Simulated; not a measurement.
Values are calculated unless marked as measured or tabulated.
Md24+, configuration [Xe] 4f14 5d9. Level of theory: scalar-relativistic Kohn-Sham, PBE, spin-polarised, spherical densities, finite nucleus; open shells are filled with parallel spins first (spin-orbit coupling, left out, can overturn this in heavy ions); Fermi nuclear charge, rms radius 5.89 fm (estimated from 0.836 A^(1/3) + 0.57 fm) (a radial shooting solver on a logarithmic mesh with Libxc functionals).

Normalised radial functions P(r) = r R(r), r in bohr:

| r | 5p down | 5d down | 6s down |
|---|---|---|---|
| 0.001717 | 0.0204 | 0.0002 | 0.1692 |
| 0.002254 | 0.0310 | 0.0004 | 0.1882 |
| 0.002982 | 0.0474 | 0.0009 | 0.2037 |
| 0.003914 | 0.0710 | 0.0018 | 0.2108 |
| 0.005179 | 0.1063 | 0.0037 | 0.2040 |
| 0.006798 | 0.1546 | 0.0074 | 0.1767 |
| 0.008995 | 0.2213 | 0.0149 | 0.1200 |
| 0.01181 | 0.3021 | 0.0291 | 0.0331 |
| 0.01562 | 0.3932 | 0.0563 | -0.0849 |
| 0.0205 | 0.4679 | 0.1035 | -0.2070 |
| 0.02691 | 0.4892 | 0.1811 | -0.2950 |
| 0.03561 | 0.3976 | 0.3010 | -0.2882 |
| 0.04674 | 0.1527 | 0.4491 | -0.1378 |
| 0.06185 | -0.2362 | 0.5901 | 0.1433 |
| 0.08118 | -0.5887 | 0.6217 | 0.3905 |
| 0.1074 | -0.6320 | 0.4173 | 0.3711 |
| 0.141 | -0.1640 | -0.0589 | -0.0219 |
| 0.1865 | 0.6091 | -0.6437 | -0.5086 |
| 0.2448 | 0.9452 | -0.8713 | -0.4849 |
| 0.3214 | 0.3367 | -0.4092 | 0.1931 |
| 0.4252 | -0.8751 | 0.5988 | 0.8065 |
| 0.5582 | -1.5658 | 1.3727 | 0.4101 |
| 0.7385 | -1.2645 | 1.3605 | -0.7380 |
| 0.9694 | -0.5633 | 0.7723 | -1.3000 |
| 1.283 | -0.1256 | 0.2366 | -0.8585 |
| 1.684 | -0.0131 | 0.0365 | -0.2604 |
| 2.228 | -0.0004 | 0.0020 | -0.0304 |
| 2.924 | 0.0000 | 0.0000 | -0.0013 |

5p down: eigenvalue -847.25 eV, 3 radial nodes at r = 0.0526, 0.150, 0.349 bohr, <r> = 0.603 bohr, 90 % of the charge inside 0.847 bohr. 5d down: eigenvalue -683.80 eV, 2 radial nodes at r = 0.137, 0.363 bohr, <r> = 0.663 bohr, 90 % of the charge inside 0.941 bohr. 6s down (empty): eigenvalue -530.64 eV, 5 radial nodes at r = 0.0128, 0.0541, 0.139, 0.301, 0.620 bohr, <r> = 0.965 bohr, 90 % of the charge inside 1.33 bohr.

Cost: the calculation behind this took 0.27 s of wall time on one thread (processor not recorded).
